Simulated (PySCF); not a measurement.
**Finite-field polarisability of C+ (carbon, charge +1)**

[He] 2s2 2p1, 2P determinant. Calculation: PySCF 2.14, in aug-cc-pVQZ (6s5p4d3f2g, 80 functions); the non-relativistic Hamiltonian (point nucleus). Frozen: 1s2. Energy changes in a uniform field (μhartree):

```tsv
axis	F (au)	HF	MP2	CCSD	CCSD(T)
x	0.0056	-100.089	-89.171	-88.986	-89.002
x	0.0112	-400.341	-356.905	-356.011	-356.069
y	0.0057	-99.984	-94.728	-91.609	-91.579
y	0.0114	-399.997	-379.004	-366.546	-366.426
```

By symmetry the remaining axis equals x.

Q: Derive α along x at CCSD(T) from the two fields.

A: With ΔE = −αF²/2 − γF⁴/24, α = −(16 ΔE(F) − ΔE(2F))/(6F²) = 5.676 bohr³.

Q: And the mean polarisability at each level?

A: The components xx, yy, zz at CCSD(T) are 5.676, 5.637, 5.676, the third axis being equal by symmetry to one of the two computed. Means: HF 6.307, MP2 5.734, CCSD 5.663, CCSD(T) 5.663 bohr³.
